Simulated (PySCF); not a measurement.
Molecule: `InChI=1S/C3H10O2Si/c1-3(2)5-6-4/h3-4H,6H2,1-2H3`.

Geometry (Å), atoms numbered from 1 in this order:
```xyz
16

C    -1.468   -1.254   -0.374
C    -0.631   -0.137    0.218
C    -1.330    1.211    0.160
O     0.590   -0.083   -0.495
Si    2.058    0.434    0.075
O     3.257   -0.527   -0.539
H    -1.683   -1.045   -1.433
H    -2.422   -1.360    0.164
H    -0.927   -2.210   -0.318
H    -0.420   -0.377    1.280
H    -0.712    1.996    0.623
H    -1.514    1.495   -0.888
H    -2.294    1.181    0.689
H     2.398    1.802   -0.391
H     1.983    0.379    1.572
H     3.146   -1.475   -0.419
```

Geometry PBE0-D3(BJ)/def2-SVP throughout; GIAO in PySCF 2.14.0 with density-fitted response routines, gas phase, one conformer, non-relativistic; equivalent atoms averaged; basis pcSseg-1.

(1) How do the absolute shieldings σ depend on the functional? (ppm; last column core-seconds on shared hosts with different chips, so compare them loosely)

(2) Which nucleus moves most, in ppm?

## Answers

(1) 
| functional | kind | C2 | C1/C3 | O4 | O6 | Si5 | H14/H15 | H10 | H16 | H7/H8/H9/H11/H12/H13 | core-s |
| --- | --- | --- | --- | --- | --- | --- | --- | --- | --- | --- | --- |
| HF | Hartree–Fock | 130.5 | 164.4 | 275.9 | 301.1 | 426.0 | 27.50 | 28.36 | 29.88 | 30.49 | 7.5 |
| LDA | LDA | 106.6 | 152.3 | 214.1 | 273.1 | 334.1 | 25.44 | 26.60 | 29.19 | 29.67 | 21 |
| PBE | GGA | 107.6 | 151.9 | 219.7 | 273.9 | 358.3 | 26.07 | 27.09 | 29.82 | 30.04 | 25 |
| BLYP | GGA | 101.7 | 146.5 | 215.9 | 272.5 | 355.1 | 26.39 | 27.29 | 30.02 | 30.19 | 25 |
| BP86 | GGA | 107.2 | 151.5 | 221.5 | 274.0 | 358.2 | 26.17 | 27.16 | 29.89 | 30.10 | 25 |
| OPBE | GGA | 116.1 | 158.8 | 234.5 | 279.4 | 381.8 | 26.21 | 27.17 | 29.88 | 30.09 | 27 |
| KT2 | GGA | 111.6 | 155.3 | 218.8 | 273.2 | 381.6 | 26.10 | 27.07 | 29.81 | 30.02 | 42 |
| KT3 | GGA | 111.9 | 155.1 | 226.0 | 276.3 | 392.5 | 26.48 | 27.29 | 30.02 | 30.18 | 45 |
| B97-D | GGA | 107.8 | 151.2 | 227.8 | 277.9 | 377.2 | 26.54 | 27.35 | 30.05 | 30.22 | 38 |
| B3LYP | global hybrid | 108.5 | 151.0 | 231.1 | 280.3 | 367.6 | 26.62 | 27.50 | 29.94 | 30.21 | 25 |
| PBE0 | global hybrid | 115.3 | 156.8 | 237.8 | 282.9 | 374.6 | 26.43 | 27.41 | 29.79 | 30.11 | 40 |
| mPW1PW91 | global hybrid | 114.7 | 156.0 | 239.1 | 283.4 | 374.3 | 26.53 | 27.48 | 29.84 | 30.16 | 25 |
| WP04 | global hybrid | 100.3 | 144.9 | 239.6 | 279.6 | 378.6 | 27.47 | 27.86 | 30.08 | 30.41 | 14 |
| B97-2 | global hybrid | 115.0 | 156.3 | 240.3 | 284.2 | 383.6 | 26.64 | 27.52 | 29.95 | 30.21 | 13 |
| BHandHLYP | global hybrid | 117.1 | 156.4 | 249.4 | 289.6 | 387.9 | 26.95 | 27.80 | 29.84 | 30.27 | 12 |
| CAM-B3LYP | range-separated hybrid | 113.3 | 154.5 | 240.4 | 286.0 | 369.4 | 26.61 | 27.54 | 29.78 | 30.15 | 18 |
| wB97X-D | range-separated hybrid | 116.4 | 156.7 | 244.0 | 286.3 | 376.1 | 26.64 | 27.61 | 29.90 | 30.21 | 17 |
| LC-wPBE | range-separated hybrid | 122.3 | 161.6 | 256.6 | 293.5 | 376.1 | 26.65 | 27.64 | 29.80 | 30.16 | 27 |

(2) Si5 (silicon bonded to 2 O, 2 H): from 334.1 ppm with LDA to 426.0 ppm with HF. The smallest spread is 0.82 ppm, at H7/H8/H9/H11/H12/H13. Proton shifts span only some 12 ppm, so a few tenths of a ppm matter as much there as several ppm in carbon.

Hardware used for the timed runs behind this: one thread of Arm Neoverse N1 (where recorded). Some machines were shared with other jobs.
